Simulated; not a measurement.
**What each rung costs, and what it gives**

Saddle point of C₂H₇AlO₂, singlet (C₂H₇AlO₂ ([CH3][O][Al]([CH3])[OH]) → C₂H₅AlO ([CH3][Al]1[CH2][O]1) + H₂O (still joined by a long Al–O bond); bonds formed: Al1–C4, O2–H5; bonds broken: C4–H5; bonds weakened to dative contacts: Al1–O2), PBE0-D4/def2-TZVP structure:

```
atom    x (Å)    y (Å)    z (Å)
 Al1  -0.2015  -0.1728  -0.1099
  O2   1.6409  -0.1515  -0.5884
  O3  -0.9574   1.0695  -1.0192
  C4  -0.0600   1.8026  -0.1054
  H5   1.3400   0.8616  -0.2487
  C6  -0.8028  -1.7858   0.7648
  H7   1.9012  -0.1459  -1.5162
  H8   0.5317   2.5447  -0.6562
  H9  -0.6151   2.3360   0.6721
 H10  -0.1301  -2.0798   1.5737
 H11  -0.8412  -2.6167   0.0536
 H12  -1.8056  -1.6622   1.1800
```

Barriers are electronic and count from the start structure reached by relaxing down the imaginary mode.

Computed with an electronic-structure code (basis: as named in each row); correlated methods freeze the cores. B3LYP uses VWN-RPA correlation. Extrapolation: Hartree–Fock as exp(−7.88 √X), correlation as X^−2.97.

Times are rough, for one single point on 8 threads of a shared host (Intel Xeon 6975P-C).

The estimate by CCSD(T) at an estimated basis limit (MP2 extrapolated from triple and quadruple zeta, plus CCSD(T) − MP2 in triple zeta) is 300.9 kJ/mol.

| method | basis | time (s) | barrier (kJ/mol) | method less estimate |
| --- | --- | --- | --- | --- |
| HF | STO-3G | under 1 | 363.9 | 63.0 |
| PBE-D4 | STO-3G | under 1 | 196.9 | -104.0 |
| SPW92 | def2-SVP | under 1 | 232.8 | -68.1 |
| B3LYP-D4 | 6-31G | under 1 | 319.6 | 18.8 |
| PBE-D4 | def2-SVP | under 1 | 256.0 | -44.9 |
| PBE0-D4 | def2-SVP | under 1 | 278.4 | -22.4 |
| SPW92 | def2-TZVPP | under 1 | 241.8 | -59.1 |
| PBE-D4 | def2-TZVPP | under 1 | 263.0 | -37.8 |
| BLYP-D4 | def2-TZVPP | under 1 | 288.9 | -12.0 |
| B3LYP-D4 | def2-TZVPP | under 1 | 302.7 | 1.8 |
| BHLYP-D4 | def2-TZVPP | under 1 | 326.4 | 25.5 |
| wB97M-V | def2-SVP | 1 | 286.3 | -14.6 |
| PBE0-D4 | def2-TZVPP | 1 | 282.6 | -18.3 |
| CAM-B3LYP-D4 | def2-TZVPP | 1 | 307.0 | 6.1 |
| r2SCAN-D4 | def2-TZVPP | 1 | 280.5 | -20.4 |
| r2SCAN0-D4 | def2-TZVPP | 1 | 293.9 | -7.0 |
| CCSD(T) | def2-SVP | 2 | 306.7 | 5.8 |
| PBE-QIDH | def2-TZVPP | 2 | 296.9 | -4.0 |
| B2PLYP | def2-TZVPP | 2 | 305.3 | 4.4 |
| wB97X-V | def2-TZVPP | 2 | 298.6 | -2.3 |
| B97M-V | def2-TZVPP | 2 | 296.9 | -4.0 |
| wB97M-V | def2-TZVPP | 2 | 293.5 | -7.4 |
| RPA on PBE | def2-TZVPP | 3 | 297.6 | -3.3 |
| MP2 | def2-QZVPP | 8 | 298.5 | -2.3 |
| CCSD(T) | def2-TZVPP | 23 | 301.4 | 0.5 |

All methods are single points on the PBE0-D4 structures.

No T1 diagnostic of these runs exceeds 0.014.

Labels in which every atom is bracketed show which atoms are joined, not bond orders.
